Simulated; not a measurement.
Values are calculated unless marked as measured or tabulated.
Species: Mt-. Configuration: [Rn] 5f14 6d8 7s2.

Level of theory: scalar-relativistic Kohn-Sham, PBE, spin-polarised, spherical densities, finite nucleus; open shells are filled with parallel spins first (spin-orbit coupling, left out, can overturn this in heavy ions); Fermi nuclear charge, rms radius 6.02 fm (estimated from 0.836 A^(1/3) + 0.57 fm); hard spherical wall at 2.5 bohr (a radial shooting solver on a logarithmic mesh with Libxc functionals).

Energy parts (hartree):
total: -43580.6867
kinetic: 56413.6510
electron-nucleus: -115235.1197
Hartree: 15891.9394
exchange-correlation: -651.1573

Orbitals (lengths in bohr, moments of r in powers of bohr; <r^-3> diverges for s and p1/2):
| orbital | occ. | eigenvalue (hartree) | <r^-3> | <1/r> |
|---|---|---|---|---|
| 1s down | 1 | -6556.475 | - | 174.5 |
| 1s up | 1 | -6556.475 | - | 174.5 |
| 2s up | 1 | -1315.046 | - | 41.22 |
| 2s down | 1 | -1315.043 | - | 41.22 |
| 2p up | 3 | -1006.766 | 101800 | 30.22 |
| 2p down | 3 | -1006.763 | 101800 | 30.22 |
| 3s up | 1 | -348.0081 | - | 14.79 |
| 3s down | 1 | -348.0068 | - | 14.79 |
| 3p up | 3 | -265.4028 | 26470 | 11.81 |
| 3p down | 3 | -265.4014 | 26470 | 11.81 |
| 3d up | 5 | -212.2118 | 2420 | 10.68 |
| 3d down | 5 | -212.2093 | 2419 | 10.68 |
| 4s up | 1 | -96.14589 | - | 6.477 |
| 4s down | 1 | -96.14304 | - | 6.477 |
| 4p up | 3 | -69.38558 | 7585 | 5.345 |
| 4p down | 3 | -69.38307 | 7584 | 5.345 |
| 4d up | 5 | -49.13120 | 651.1 | 4.791 |
| 4d down | 5 | -49.12818 | 651.1 | 4.791 |
| 4f up | 7 | -29.89192 | 152.5 | 4.438 |
| 4f down | 7 | -29.88901 | 152.5 | 4.438 |
| 5s up | 1 | -22.54779 | - | 3.051 |
| 5s down | 1 | -22.54077 | - | 3.051 |
| 5p up | 3 | -13.73899 | 2107 | 2.518 |
| 5p down | 3 | -13.73296 | 2107 | 2.518 |
| 5d up | 5 | -6.49163 | 157.0 | 2.138 |
| 5d down | 5 | -6.48599 | 157.0 | 2.138 |
| 6s up | 1 | -2.25927 | - | 1.326 |
| 6s down | 1 | -2.23542 | - | 1.331 |
| 6p up | 3 | -0.11404 | 364.1 | 1.025 |
| 6p down | 3 | -0.07314 | 368.4 | 1.029 |
| 5f up | 7 | 0.11207 | 24.29 | 1.647 |
| 5f down | 7 | 0.12386 | 24.41 | 1.652 |
| 6d up | 5 | 1.68611 | 23.60 | 0.8425 |
| 6d down | 3 | 1.73601 | 23.73 | 0.8438 |
| 7s up | 1 | 2.28002 | - | 0.8562 |
| 7s down | 1 | 2.32279 | - | 0.8537 |
| 6f up | 0 | 3.56416 | 7.314 | 0.8298 |
| 6f down | 0 | 3.61155 | 7.224 | 0.8266 |
| 7p up | 0 | 3.74123 | 378.4 | 0.9094 |
| 7p down | 0 | 3.77677 | 377.3 | 0.9078 |
| 7d up | 0 | 5.66063 | 43.94 | 0.9650 |
| 7d down | 0 | 5.69438 | 44.02 | 0.9653 |

The highest occupied level is 7s down at 63.206 eV. The electron density at the nucleus is 3.075e+07 e/bohr^3 (large components only). Summed over all electrons, <r^2> = 56.98 bohr^2, which gives a Langevin (diamagnetic) susceptibility term of -45.1 x 10^-6 cm^3/mol.

Time and hardware: the run behind this took 0.43 s of wall time on one thread (processor not recorded).
